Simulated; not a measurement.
Q: U2+, 90 electrons, occupied as [Rn] 5f3 7s1 (not the ground configuration). Method: scalar-relativistic Kohn-Sham, PBE, spin-polarised, spherical densities, point nucleus; open shells are filled with parallel spins first (spin-orbit coupling, left out, can overturn this in heavy ions); computed with a radial shooting solver on a logarithmic mesh with Libxc functionals. Some entries of the table are withheld. Estimate them.

orbital  occ.  eigenvalue (hartree)  <r^2> (bohr^2)  <1/r> (bohr^-1)
1s up       1             -4267.532       0.0002612            123.1
1s down     1             -4267.532       0.0002612            123.1
2s up       1             -798.3468        0.003904            28.98
2s down     1             -798.3465        0.003904            28.98
2p up       3             -662.8520        0.003497            24.15
2p down     3             -662.8517        0.003497            24.15
3s up       1             -201.9701         0.02501            10.68
3s down     1             -201.9604         0.02501            10.68
3p up       3             -164.3788         0.02686            9.319
3p down     3             -164.3686         0.02685            9.319
3d up       5             -131.8906         0.02237            8.647
3d down     5             -131.8828         0.02236            8.647
4s up       1             -51.86964          0.1155            4.657
4s down     1             -51.86300          0.1156            4.656
4p up       3             -39.59695          0.1350            4.093
4p down     3             -39.59140          0.1350            4.092
4d up       5             -27.28492          0.1474            3.697
4d down     5             -27.27888          0.1474            3.697
4f up       7             -14.23621          0.1473            3.353
4f down     7             -14.22667          0.1472            3.353
5s up       1             -11.95085          0.4976            2.095
5s down     1             -11.91813          0.4962            2.099
5p up       3              -8.16895          0.6345            1.805
5p down     3              -8.12434          0.6321            1.810
5d up       5              -4.19854          0.8881            1.495
5d down     5              -4.14041          0.8841            1.500
6s up       1              -2.32578           2.396           0.8987
6s down     1              -2.25896           2.411           0.8949
6p up       3              -1.40919           3.608           0.7192
6p down     3              -1.35198           3.640           0.7147
5f up       3                   (1)             (2)           0.9305
5f down     0                   (3)             (4)           0.9254
7s up       1              -0.59353             (5)           0.3659
7s down     0              -0.54728             (6)           0.3661

A: 
(1) 5f up eigenvalue (hartree): -0.68291
(2) 5f up <r^2> (bohr^2): 2.499
(3) 5f down eigenvalue (hartree): -0.61733
(4) 5f down <r^2> (bohr^2): 2.558
(5) 7s up <r^2> (bohr^2): 13.21
(6) 7s down <r^2> (bohr^2): 13.17

Timing: the calculation behind this needed 0.57 s on one thread of Intel Xeon Platinum 8259CL. The host was shared with other jobs, which can slow a run.
